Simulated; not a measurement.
Ca+, configuration [Ar] 3d1 (not the ground configuration).

Method: scalar-relativistic Kohn-Sham, PBE, spin-unpolarised, spherical densities, point nucleus; computed with a radial shooting solver on a logarithmic mesh with Libxc functionals.

Energy parts (eV):
| part | energy |
|---|---|
| total | -18504.902 |
| kinetic | 18630.649 |
| electron-nucleus | -43892.437 |
| Hartree | 7736.085 |
| exchange-correlation | -979.199 |

Orbitals (lengths in bohr, moments of r in powers of bohr):
| orbital | occ. | eigenvalue (eV) | <r> | <1/r> | <r^2> |
|---|---|---|---|---|---|
| 1s | 2 | -3952.750 | 0.07684 | 19.74 | 0.007943 |
| 2s | 2 | -416.9884 | 0.3642 | 4.048 | 0.1571 |
| 2p | 6 | -337.4228 | 0.3277 | 3.951 | 0.1329 |
| 3s | 2 | -50.0753 | 1.166 | 1.199 | 1.571 |
| 3p | 6 | -31.1790 | 1.290 | 1.062 | 1.969 |
| 4s | 0 | -7.6717 | 3.806 | 0.3405 | 16.50 |
| 3d | 1 | -5.6868 | 2.382 | 0.6033 | 7.686 |
| 4p | 0 | -4.9561 | 4.814 | 0.2664 | 26.45 |

The highest occupied level is 3d at -5.687 eV. The configuration is held as typed, so some empty levels lie below it. The density falls to 0.001 e/bohr^3 at r = 3.59 bohr.

Run time: the run behind this needed 0.12 s of wall time on one thread (processor not recorded).
